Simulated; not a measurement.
Reactions of `BOC[SiH2]Br`.

Isolated molecules relaxed with PBE0-D4/def2-TZVP; ΔE leaves out vibrations. CCSD(T)/CBS adds triple-zeta CCSD(T) − MP2 to the extrapolated MP2 energy (def2 sets, frozen cores). This one scheme is used for every species, atoms too. No spin–orbit coupling; open shells (•) take unrestricted orbitals. Spin–orbit coupling would lower the free atoms: a little for B, C, O, Si; clearly for Br. For Br outer-core shells are correlated without core-valence functions, so the limit isn't a true one: a few kJ/mol of doubt a bond, and 10 to 20 or more in all where bonds break to atoms. Scalar relativity is left out up to krypton. Each species was taken in one conformer, which may not be the lowest.

Q: Order these by ΔE at CCSD(T)/CBS, lowest first. (Best estimate.)
A. `BOC[SiH2]Br` + HCl → `ClC[SiH2]Br` + `BO`
B. `BOC[SiH2]Br` + HCl → `BOC[SiH2]Cl` + HBr
C. `BOC[SiH2]Br` → B• + Br• + C• + 6 H• + O• + Si•
D. `BOC[SiH2]Br` + H–F → `BOCF` + `[SiH3]Br`

A: A (-6.9 kcal/mol), B (+0.2 kcal/mol), D (+12.1 kcal/mol), C (+928.5 kcal/mol).

Largest T1 diagnostic: 0.014, for B•.

Wall times of runs on species here (2 to 11 atoms): PBE0-D4/def2-TZVP relaxation (9 runs), 0.65 to 38 s each; PBE0-D4/def2-TZVP vibrational analysis (6 runs), 1.2 to 76 s each. They ran on 2 to 4 threads of various AMD EPYC and Arm Neoverse processors (where recorded). Some hosts were shared with other jobs. The program was a development build.
